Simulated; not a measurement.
Values are calculated unless marked as measured or tabulated.
Task: These are the eigenvalues of the occupied orbitals of an atom or ion with whole-number occupations (eV). Code: a radial shooting solver on a logarithmic mesh with Libxc functionals. Model: non-relativistic Kohn-Sham, LB94 model potential, spin-polarised, spherical densities, point nucleus.

| orbital | eigenvalue |
|---|---|
| 1s up | -123395.7 |
| 1s down | -123395.6 |
| 2s up | -22800.53 |
| 2s down | -22799.92 |
| 2p up | -22177.11 |
| 2p down | -22176.02 |
| 3s up | -6779.565 |
| 3s down | -6778.849 |
| 3p up | -6466.501 |
| 3p down | -6465.678 |
| 3d up | -5880.721 |
| 3d down | -5880.056 |
| 4s up | -2601.300 |
| 4s down | -2601.160 |
| 4p up | -2450.757 |
| 4p down | -2450.626 |
| 4d up | -2169.221 |
| 4d down | -2169.166 |
| 4f up | -1777.800 |
| 4f down | -1777.647 |
| 5s up | -1333.423 |
| 5s down | -1332.204 |
| 5p up | -1265.117 |

Which element is it, and in what charge state? The configuration may be excited. Open shells, if any, are filled with parallel spins first.

Result: Z = 101, mendelevium, charge +36: Md36+ in [Kr] 4d10 4f14 5s2 5p3. The list shows which subshells hold electrons but not how many an open one holds; the 1s level, -4534.7 hartree, gives Z - s = 95.2 by -(Z - s)^2/2, which with screening narrows Z to a few neighbours, and the depths of the outer levels then fix element, charge and occupations together.

The run behind this took 0.21 s (wall time) on one thread (processor not recorded).
